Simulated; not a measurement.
Isoelectronic series with 39 electrons, each ion in its NIST ground configuration. Calculated with a radial shooting solver on a logarithmic mesh with Libxc functionals: scalar-relativistic Kohn-Sham, PBE, spin-polarised, spherical densities, finite nucleus; open shells are filled with parallel spins first (spin-orbit coupling, left out, can overturn this in heavy ions); Fermi nuclear charge, rms radius of each element as measured or else 0.836 A^(1/3) + 0.57 fm. Total energies (hartree) and mean radii <r> (bohr) (* marks an orbital that is empty in some or all of the ions):

\begin{tabular}{lrrrrrrrrr}
ion & configuration & E (hartree) & 5s down* & 5s up* & 4d down* & 4d up & 4p down & 4p up & 4s down \\ \hline
Ag8+ & [Kr] 4d3 & -5297.56496 & 1.812 & 1.802 & 1.058 & 1.055 & 0.9296 & 0.9303 & 0.8718 \\
Cs16+ & [Kr] 4d3 & -7690.8120 & 1.236 & 1.232 & 0.7218 & 0.7204 & 0.6850 & 0.6846 & 0.6574 \\
Eu24+ & [Kr] 4d3 & -10586.0846 & 0.9472 & 0.9448 & 0.5555 & 0.5548 & 0.5439 & 0.5434 & 0.5263 \\
Lu32+ & [Kr] 4d3 & -14012.9584 & 0.7676 & 0.7661 & 0.4532 & 0.4528 & 0.4508 & 0.4504 & 0.4369 \\
Au40+ & [Kr] 4d3 & -18010.6212 & 0.6432 & 0.6421 & 0.3832 & 0.3828 & 0.3842 & 0.3840 & 0.3714 \\
Fr48+ & [Kr] 4d3 & -22630.2761 & 0.5509 & 0.5501 & 0.3318 & 0.3316 & 0.3341 & 0.3339 & 0.3208 \\
Am56+ & [Kr] 4d3 & -27941.3730 & 0.4789 & 0.4783 & 0.2925 & 0.2923 & 0.2948 & 0.2946 & 0.2802 \\
Lr64+ & [Kr] 4d3 & -34041.0931 & 0.4205 & 0.4201 & 0.2613 & 0.2611 & 0.2630 & 0.2629 & 0.2465 \\
\end{tabular}

Cost: 8 timed runs behind this took 0.18 to 0.19 s of wall time each (median 0.18 s), on one thread (processor not recorded).
